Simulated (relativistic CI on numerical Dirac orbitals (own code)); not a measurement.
Slater and spin-orbit integrals, Np⁷⁹⁺

Computed by Dirac-Coulomb-Breit CI, KLI orbitals optimised for each configuration, model QED, unscaled Slater integrals (own radial code, finite nucleus).

Slater integrals F^k, G^k are unscaled and averaged over j, outside the closed core [Ne]; ζ comes from projecting the Hamiltonian with its Breit term on Σ l·s of the shell.

- 3s2 3p2: F^2(3p,3p) = 706460, ζ(3p) = 5.9607e+06 cm⁻¹; <r>(3p) = 0.1357, <r^2>(3p) = 0.02148 (bohr units).
- 3s2 3p 3d: ζ(3p) = 5.9591e+06, F^2(3p,3d) = 718750, G^1(3p,3d) = 744830, G^3(3p,3d) = 502130, ζ(3d) = 752580 cm⁻¹; <r>(3p) = 0.1358, <r^2>(3p) = 0.02149, <r>(3d) = 0.1221, <r^2>(3d) = 0.01718 (bohr units).
- 3s 3p3: F^2(3p,3p) = 706340, G^1(3s,3p) = 912480, ζ(3p) = 5.9613e+06 cm⁻¹; <r>(3s) = 0.1352, <r^2>(3s) = 0.02102, <r>(3p) = 0.1357, <r^2>(3p) = 0.02149 (bohr units).

Averages of the first 10 configurations, taken without configuration mixing, which lowers the lowest level and can move excited configurations by several eV; other configurations of the list can lie among them:

```csv
Configuration,Parity,States,Average energy above the lowest level (eV)
3s2 3p2,even,15,1473.6
3s2 3p 3d,odd,60,2289.7
3s 3p3,odd,40,2470.8
3s2 3d2,even,45,3117.9
3p4,even,15,3499.8
3s 3p2 3d,even,300,3273.1
3p2 3d2,even,675,5088.8
3s 3p 3d2,odd,540,4087.4
3p3 3d,odd,200,4288.3
3s2 3d 4s,even,20,6891.1
```

Timing: the run behind this took 1.2 s on one thread (processor not recorded).
